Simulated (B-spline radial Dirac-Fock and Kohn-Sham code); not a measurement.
At⁴⁺: M4-N67N67 lines in intermediate coupling

System: astatine as At⁴⁺, 1s2 2s2 2p6 3s2 3p6 3d10 4s2 4p6 4d10 4f14 5s2 5p6 5d10 6s2 6p1.

Method: ΔSCF Dirac-Fock with Breit, self-energy and vacuum polarisation, finite nucleus, configuration average. Computed with a radial B-spline solver. The two-hole levels come from diagonalising the Coulomb interaction among the jj configurations; intensities are independent-particle Coulomb rates. Kinetic energies are from the vacuum level. No correlation. Open outer shells are spectators and are not coupled to the holes.

```tsv
kinetic energy (eV)	J	leading jj holes (weight)	leading LS term (weight)	intensity (%)
2390.4	0	N6N6 (0.86)	¹S0 (0.79)	0.8
2400.8	2	N6N6 (0.83)	¹D2 (0.49)	3.9
2403.8	1	N6N7 (1.00)	³P1 (1.00)	0.5
2405.0	6	N6N7 (0.95)	¹I6 (0.97)	50.7
2405.5	4	N6N6 (0.98)	³H4 (0.60)	20.4
2406.2	0	N7N7 (0.86)	³P0 (0.79)	0.0
2406.7	2	N6N7 (0.73)	³P2 (0.55)	1.5
2410.7	3	N6N7 (1.00)	³F3 (1.00)	2.6
2411.1	4	N6N7 (0.98)	³H4 (0.35)	7.4
2412.6	5	N6N7 (1.00)	³H5 (1.00)	11.1
2413.0	2	N7N7 (0.88)	¹D2 (0.48)	0.2
2417.1	4	N7N7 (1.00)	³F4 (0.60)	0.2
2418.5	6	N7N7 (0.95)	³H6 (0.97)	0.7
```

The strongest line, by its leading LS label ¹I6, lies at 2405.0 eV. The mean weight of the leading component is 0.92 in jj and 0.74 in LS coupling, so jj labels describe these levels better.

Run: 90 s of CPU time on 1 thread of Intel(R) Xeon(R) Platinum 8259CL CPU @ 2.50GHz (shared host), peak memory 0.64 GiB.
